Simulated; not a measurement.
Values are calculated unless marked as measured or tabulated.
Ac I, 89 electrons, occupied as [Rn] 6d1 7s2 (the NIST ground configuration).

Level of theory: scalar-relativistic Kohn-Sham, PBE, spin-polarised, spherical densities, finite nucleus; open shells are filled with parallel spins first (spin-orbit coupling, left out, can overturn this in heavy ions); Fermi nuclear charge, rms radius 5.6697 fm (a radial shooting solver on a logarithmic mesh with Libxc functionals).

Energy parts (hartree):
part                       energy
total                 -25691.4777
kinetic                29790.5284
electron-nucleus      -64672.2800
Hartree                 9634.9103
exchange-correlation    -444.6365

Orbitals (lengths in bohr, moments of r in powers of bohr; <r^-3> diverges for s and p1/2; r(90%) holds 90 % of the orbital's charge):
orbital,occ.,eigenvalue (hartree),r(90%),<r^4>,<r^-3>,<r>
1s up,1,-3931.793,0.0264,2.334e-07,-,0.01433
1s down,1,-3931.793,0.0264,2.334e-07,-,0.01433
2s up,1,-725.9312,0.0939,0.00003248,-,0.06021
2s down,1,-725.9309,0.0939,0.00003248,-,0.06021
2p up,3,-609.9892,0.0909,0.00002864,41300,0.05562
2p down,3,-609.9889,0.0909,0.00002864,41300,0.05562
3s up,1,-181.0355,0.228,0.001149,-,0.1553
3s down,1,-181.0354,0.228,0.001149,-,0.1553
3p up,3,-148.5456,0.238,0.001339,9889,0.1588
3p down,3,-148.5454,0.238,0.001339,9889,0.1588
3d up,5,-118.8170,0.223,0.001031,1131,0.1442
3d down,5,-118.8168,0.223,0.001031,1131,0.1442
4s up,1,-44.97982,0.483,0.02373,-,0.3378
4s down,1,-44.97952,0.483,0.02373,-,0.3378
4p up,3,-34.34690,0.524,0.03252,2550,0.3625
4p down,3,-34.34662,0.524,0.03252,2550,0.3625
4d up,5,-23.12558,0.559,0.04156,263.8,0.3773
4d down,5,-23.12525,0.559,0.04156,263.8,0.3773
4f up,7,-11.05348,0.590,0.05184,57.68,0.3787
4f down,7,-11.05311,0.590,0.05184,57.68,0.3787
5s up,1,-9.64459,1.01,0.4575,-,0.7144
5s down,1,-9.64343,1.01,0.4576,-,0.7144
5p up,3,-6.43632,1.15,0.7581,570.8,0.8046
5p down,3,-6.43527,1.15,0.7581,570.7,0.8047
5d up,5,-2.94464,1.40,1.687,46.53,0.9607
5d down,5,-2.94373,1.40,1.685,46.53,0.9605
6s up,1,-1.49089,2.28,11.86,-,1.603
6s down,1,-1.48545,2.27,11.71,-,1.598
6p up,3,-0.74395,2.86,29.39,87.73,1.980
6p down,3,-0.73305,2.85,28.88,88.99,1.971
6d up,1,-0.08987,5.53,417.0,2.885,3.523
6d down,0,-0.07387,5.72,482.1,2.833,3.599
7s up,1,-0.15096,6.27,668.7,-,4.308
7s down,1,-0.13669,6.41,728.8,-,4.382
7p up,0,-0.04700,9.28,3197,6.726,6.229
7p down,0,-0.03866,9.70,3834,5.935,6.474

The highest occupied level is 6d up at -2.446 eV. Spin moment in Bohr magnetons: 1. The electron density at the nucleus is 5.31e+06 e/bohr^3 (large components only).

Run time: the run behind this took 0.8 s of wall time on one thread (processor not recorded).
